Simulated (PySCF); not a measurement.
Core binding energy against partial charge

Compound: C3H5FSSi.
Bonds: F1–C2, C2–C3, C3–Si4, C3–C5 (double), C5–S6 (double). Hydrogens: H7, H8 on C2; H9, H10, H11 on Si4.

Binding energies: delta-SCF UKS SCAN, pcX-2 on the ionised atom, pcseg-1 elsewhere, spin-free X2C in PySCF 2.14.0. Charges: PBE0/pcSseg-1 ground-state density, for the ionised atom.

```csv
atom,environment,C 1s (eV),Mulliken (e),IAO (e),Hirshfeld (e),ESP (e)
C3,outer carbon of cumulated double bonds,290.29,-0.644,-0.393,-0.136,-0.034
C5,central carbon of cumulated double bonds,292.06,+0.049,-0.056,+0.023,-0.176
C2,sp3 C–F carbon,293.46,+0.267,+0.057,+0.034,+0.065
```

Give the correlation coefficient and slope of binding energy on charge for each scheme.

IAO: r = 0.98, slope 6.6 eV per e; Mulliken: r = 0.97, slope 3.2 eV per e; Hirshfeld: r = 0.92, slope 15.3 eV per e; ESP: r = 0.35, slope 4.5 eV per e. On 3 points no scheme stands out.

The point-charge model writes a binding energy as kq + V + constant, with V the potential of the other atoms' charges at the site. What does it give with the ESP charges?

V = Σ 14.40 eV Å × q/r over all other atoms: +0.17 eV at C3, +1.16 eV at C5, -0.07 eV at C2. Fitting binding energy − V to q gives k = 9.8 eV per e and leaves an rms residual of 1.09 eV, against 1.21 eV for the fit on q alone. The model has no term for differences in relaxation between sites.

Spin contamination (⟨S²⟩ against 0.75 for a pure doublet) is marked for C 1s of C5 (0.90), which makes this value less certain. One conformer (not necessarily the lowest) at the GFN2-xTB geometry, without solvent, vibrations or thermal averaging.

Conformer computed: `[F:1][CH2:2][C:3]([SiH3:4])=[C:5]=[S:6]`: F1–C2–C3–Si4 40°.

Timing: of two timed runs behind this (inputs of 11 atoms), the shorter took 7.7 s of wall time and the longer 30 s, on one thread of AMD EPYC 9R45. Among them: PBE0/pcSseg-1 NMR shielding, 7.7 s. The hosts were shared, so the times are rough.
